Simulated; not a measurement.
The numbers below are computed, except where a source is named.
At, 85 electrons, occupied as [Hg] 6p5. Code: a radial shooting solver on a logarithmic mesh with Libxc functionals. Model: scalar-relativistic Kohn-Sham, B86b exchange with PBE correlation, spin-polarised, spherical densities, finite nucleus; open shells are filled with parallel spins first (spin-orbit coupling, left out, can overturn this in heavy ions); Fermi nuclear charge, rms radius 5.5391 fm.

Local quantities along the radius. ELF = 1/(1 + alpha^2) is the electron localisation function; alpha = (tau - tau_W)/tau_unif compares the Pauli kinetic energy density with that of the uniform gas (summed over spins); 4 pi r^2 rho is in e/bohr; -r V(r) is the screened charge that the Kohn-Sham potential of spin up presents (atomic units); s = |grad rho|/(2 (3 pi^2)^(1/3) rho^(4/3)) is the reduced gradient. tau is taken from the large components.

| r (bohr) | ELF | alpha | 4 pi r^2 rho | -r V(r) | s |
|---|---|---|---|---|---|
| 0.0008021 | 1.000 | 0.02072 | 10.78 | 84.61 | 1.028 |
| 0.0009338 | 1.000 | 0.02159 | 13.39 | 84.53 | 0.9491 |
| 0.001087 | 0.999 | 0.02269 | 16.57 | 84.44 | 0.8804 |
| 0.001266 | 0.999 | 0.02404 | 20.41 | 84.33 | 0.8215 |
| 0.001473 | 0.999 | 0.02572 | 25.00 | 84.20 | 0.7714 |
| 0.001715 | 0.999 | 0.02782 | 30.44 | 84.06 | 0.7295 |
| 0.002013 | 0.999 | 0.03064 | 37.18 | 83.89 | 0.6935 |
| 0.002343 | 0.999 | 0.03407 | 44.58 | 83.69 | 0.6664 |
| 0.002728 | 0.999 | 0.03850 | 52.95 | 83.47 | 0.6459 |
| 0.003176 | 0.998 | 0.04431 | 62.21 | 83.21 | 0.6316 |
| 0.003697 | 0.997 | 0.05207 | 72.17 | 82.92 | 0.6234 |
| 0.004304 | 0.996 | 0.06263 | 82.53 | 82.57 | 0.6212 |
| 0.005011 | 0.994 | 0.07734 | 92.79 | 82.18 | 0.6250 |
| 0.005833 | 0.990 | 0.09834 | 102.4 | 81.73 | 0.6348 |
| 0.006791 | 0.984 | 0.1291 | 110.5 | 81.21 | 0.6504 |
| 0.007905 | 0.970 | 0.1754 | 116.5 | 80.63 | 0.6713 |
| 0.009203 | 0.943 | 0.2467 | 119.6 | 79.96 | 0.6958 |
| 0.01071 | 0.887 | 0.3577 | 119.7 | 79.20 | 0.7199 |
| 0.01247 | 0.782 | 0.5283 | 116.9 | 78.35 | 0.7357 |
| 0.01452 | 0.625 | 0.7751 | 112.3 | 77.39 | 0.7291 |
| 0.0169 | 0.462 | 1.080 | 107.9 | 76.30 | 0.6819 |
| 0.01968 | 0.357 | 1.341 | 106.0 | 75.08 | 0.5838 |
| 0.02309 | 0.338 | 1.399 | 109.4 | 73.64 | 0.4470 |
| 0.02688 | 0.406 | 1.210 | 118.8 | 72.14 | 0.3365 |
| 0.0313 | 0.534 | 0.9343 | 133.2 | 70.48 | 0.2839 |
| 0.03644 | 0.661 | 0.7159 | 148.9 | 68.65 | 0.2901 |
| 0.04242 | 0.733 | 0.6035 | 160.3 | 66.63 | 0.3357 |
| 0.04938 | 0.734 | 0.6024 | 162.6 | 64.41 | 0.3997 |
| 0.05749 | 0.652 | 0.7303 | 154.4 | 61.99 | 0.4586 |
| 0.06692 | 0.496 | 1.008 | 140.4 | 59.38 | 0.4741 |
| 0.07791 | 0.367 | 1.312 | 129.5 | 56.56 | 0.4028 |
| 0.0907 | 0.368 | 1.310 | 129.6 | 53.59 | 0.2752 |
| 0.1056 | 0.501 | 0.9988 | 140.8 | 50.49 | 0.2068 |
| 0.1229 | 0.654 | 0.7279 | 152.5 | 47.23 | 0.2394 |
| 0.1431 | 0.711 | 0.6370 | 151.1 | 43.83 | 0.3334 |
| 0.1666 | 0.634 | 0.7599 | 131.9 | 40.32 | 0.4406 |
| 0.1939 | 0.421 | 1.173 | 105.5 | 36.73 | 0.4773 |
| 0.2258 | 0.292 | 1.558 | 89.94 | 33.08 | 0.3361 |
| 0.2649 | 0.410 | 1.201 | 93.37 | 29.36 | 0.1649 |
| 0.3084 | 0.625 | 0.7753 | 103.9 | 25.87 | 0.1799 |
| 0.3591 | 0.717 | 0.6288 | 103.6 | 22.50 | 0.2915 |
| 0.418 | 0.676 | 0.6931 | 86.34 | 19.36 | 0.4303 |
| 0.4866 | 0.511 | 0.9778 | 61.56 | 16.51 | 0.5487 |
| 0.5665 | 0.337 | 1.402 | 42.30 | 13.95 | 0.5451 |
| 0.6595 | 0.347 | 1.371 | 33.16 | 11.71 | 0.4056 |
| 0.7678 | 0.532 | 0.9376 | 29.76 | 9.749 | 0.3459 |
| 0.8939 | 0.659 | 0.7193 | 26.17 | 7.988 | 0.4178 |
| 1.041 | 0.635 | 0.7582 | 20.53 | 6.431 | 0.5421 |
| 1.211 | 0.510 | 0.9809 | 14.45 | 5.106 | 0.6576 |
| 1.41 | 0.384 | 1.266 | 9.764 | 4.016 | 0.7064 |
| 1.642 | 0.364 | 1.323 | 6.903 | 3.153 | 0.6739 |
| 1.911 | 0.468 | 1.067 | 5.228 | 2.494 | 0.6453 |
| 2.225 | 0.615 | 0.7914 | 4.014 | 1.974 | 0.6992 |
| 2.59 | 0.694 | 0.6633 | 2.912 | 1.557 | 0.8452 |
| 3.04 | 0.682 | 0.6832 | 1.860 | 1.207 | 1.101 |
| 3.539 | 0.587 | 0.8396 | 1.067 | 0.9384 | 1.473 |
| 4.12 | 0.419 | 1.178 | 0.5319 | 0.7235 | 2.046 |
| 4.796 | 0.226 | 1.849 | 0.2273 | 0.5700 | 2.968 |
| 5.583 | 0.086 | 3.256 | 0.08189 | 0.4623 | 4.552 |
| 6.5 | 0.023 | 6.554 | 0.02421 | 0.3652 | 7.474 |
| 7.567 | 0.004 | 15.45 | 0.005681 | 0.2680 | 13.27 |
| 8.809 | 0.001 | 43.63 | 0.001022 | 0.1813 | 25.71 |

On this mesh the ELF has minima near r = 0.023, 0.078, 0.23, 0.57, 1.6 bohr, which separate the shells, and maxima near 0.049 (0.73), 0.14 (0.71), 0.36 (0.72), 0.89 (0.66), 2.6 (0.69).

Timing: the run behind this needed 0.45 s on one thread of Intel Xeon Platinum 8259CL. The host was shared, so the time is rough.
